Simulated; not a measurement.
Effect of the nuclear size on the fermium ion Fm37+, [Kr] 4d10 4f14 5s2 5p1. Calculated with a radial shooting solver on a logarithmic mesh with Libxc functionals: Dirac Kohn-Sham, exchange-only LDA, spin-unpolarised, spherical densities, finite nucleus; open shells fill j = l - 1/2 first; Fermi nuclear charge, rms radius 5.89 fm. The rms radius is varied about that value; shifts are against it.

| rms radius (fm) | total energy shift (eV) | density at nucleus (e/bohr^3) | 1s1/2 shift (meV) | 2s1/2 shift (meV) | 4s1/2 shift (meV) | 4p1/2 shift (meV) | 5s1/2 shift (meV) | 5p1/2 shift (meV) | 6s1/2 (empty) shift (meV) |
|---|---|---|---|---|---|---|---|---|---|
| 4.8729 | -256 | 1.381e+07 | -96200 | -17700 | -1210 | -123 | -400 | -37.3 | -183 |
| 5.5909 | -75.8 | 1.256e+07 | -28600 | -5260 | -360 | -36.7 | -119 | -11.1 | -54.3 |
| 5.8852 | 0 | 1.212e+07 | 0.000 | 0.000 | 0.000 | 0.000 | 0.000 | 0.000 | 0.000 |
| 6.2972 | 108 | 1.157e+07 | 40700 | 7500 | 513 | 52.5 | 169 | 15.9 | 77.4 |
| 7.333 | 390 | 1.041e+07 | 147000 | 27000 | 1850 | 190 | 610 | 57.6 | 278 |

Slopes of the eigenvalues against <r^2> in GHz/fm^2, as finite differences over the two radii next to the reference (eigenvalue slopes, not the field-shift constants of lines): 1s1/2 2000000, 2s1/2 368000, 4s1/2 25100, 4p1/2 2570, 5s1/2 8300, 5p1/2 778, 6s1/2 (empty) 3790.

Run times: 5 timed runs behind this took 0.09 to 0.1 s of wall time each (median 0.1 s), on one thread (processor not recorded).
